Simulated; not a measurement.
Cost and result for the atomization energy of C7H12 (`CC1=CCCCC1`) (19 atoms, 19 bonds).

```xyz
19

C     0.0947    2.0516   -1.3841
C     0.2519    0.8110   -0.5731
C     0.9361    0.7450    0.5677
C     1.0435   -0.5636    1.2840
C    -0.3161   -1.2711    1.3727
C    -1.1452   -1.1543    0.0813
C    -0.3920   -0.4567   -1.0553
H     0.4945    1.9126   -2.3947
H    -0.9628    2.3131   -1.5016
H     0.6093    2.8989   -0.9272
H     1.4275    1.6247    0.9736
H     1.4629   -0.4352    2.2842
H     1.7463   -1.2129    0.7435
H    -0.1554   -2.3211    1.6316
H    -0.8777   -0.8337    2.2019
H    -2.0525   -0.5788    0.2831
H    -1.4764   -2.1409   -0.2538
H     0.3833   -1.1302   -1.4455
H    -1.0719   -0.2585   -1.8884
```

Total charge 0; spin multiplicity 1. The structure was optimised at the PBE0-D4/def2-TZVP level. Program: an electronic-structure code. All runs use 2 threads of an AMD EPYC 7R13 on a shared host and a share of an NVIDIA H100 80 GB. Times are those of one run each, without the atoms' runs, and a repeat can differ threefold. Electronic energies, without spin–orbit coupling; frozen cores. CCSD(T)/CBS adds CCSD(T) − MP2 in def2-TZVPP to the MP2 limit, and its time is that of the two runs behind it. T1 = 0.010. B3LYP takes the VWN-RPA correlation (the form of Gaussian; ORCA's B3LYP/G).

CCSD(T)/CBS is a level of theory with its own doubt, some kJ/mol a heavy atom from the limit and from the frozen cores, so smaller differences don't rank the functionals.

```json
{"level": "PBE-D4/def2-TZVPP (with forces)", "functions": "385", "wall time": "7.5 s", "atomization (kJ/mol)": "8188.2", "difference from CCSD(T)/CBS": "194.1", "per bond": "10.2"}
{"level": "PBE0-D4/def2-TZVPP", "functions": "385", "wall time": "8 s", "atomization (kJ/mol)": "8092.7", "difference from CCSD(T)/CBS": "98.6", "per bond": "5.2"}
{"level": "r2SCAN-D4/def2-TZVPP (with forces)", "functions": "385", "wall time": "8.5 s", "atomization (kJ/mol)": "8028.4", "difference from CCSD(T)/CBS": "34.3", "per bond": "1.8"}
{"level": "B3LYP-D4/def2-TZVPP (with forces)", "functions": "385", "wall time": "9 s", "atomization (kJ/mol)": "8007.9", "difference from CCSD(T)/CBS": "13.8", "per bond": "0.7"}
{"level": "B2PLYP/def2-TZVPP", "functions": "385", "wall time": "9.5 s", "atomization (kJ/mol)": "7928.3", "difference from CCSD(T)/CBS": "-65.8", "per bond": "-3.5"}
{"level": "ωB97X-V/def2-TZVPP", "functions": "385", "wall time": "13 s", "atomization (kJ/mol)": "8013.0", "difference from CCSD(T)/CBS": "18.9", "per bond": "1.0"}
{"level": "ωB97M-V/def2-TZVPP (with forces)", "functions": "385", "wall time": "13 s", "atomization (kJ/mol)": "8024.7", "difference from CCSD(T)/CBS": "30.6", "per bond": "1.6"}
{"level": "MP2/def2-QZVPP", "functions": "759", "wall time": "15 s", "atomization (kJ/mol)": "8033.8", "difference from CCSD(T)/CBS": "39.7", "per bond": "2.1"}
{"level": "CCSD(T)/def2-TZVPP", "functions": "385", "wall time": "19 s", "atomization (kJ/mol)": "7828.6", "difference from CCSD(T)/CBS": "-165.5", "per bond": "-8.7"}
{"level": "CCSD(T)/CBS(def2)", "functions": "–", "wall time": "34 s", "atomization (kJ/mol)": "7994.1", "difference from CCSD(T)/CBS": "0.0", "per bond": "0.0"}
```

From PBE to PBE0 (25 % exact exchange), in def2-TZVPP and without D4, the atomization energy moves by −88.7 kJ/mol: exact exchange takes away binding that semilocal exchange gives to molecules. In def2-TZVPP, CCSD(T) changes the Hartree–Fock value by +1785.9 kJ/mol (the triples alone add +105.5 kJ/mol) and MP2 changes it by +1894.2 kJ/mol; breaking electron pairs costs correlation energy, which Hartree–Fock lacks. The D4 term adds +69.5 kJ/mol with B3LYP and +37.1 kJ/mol with PBE0; it sums over pairs of atoms, weighted by their polarisabilities, and B3LYP, whose exchange is more repulsive, gets the larger term.
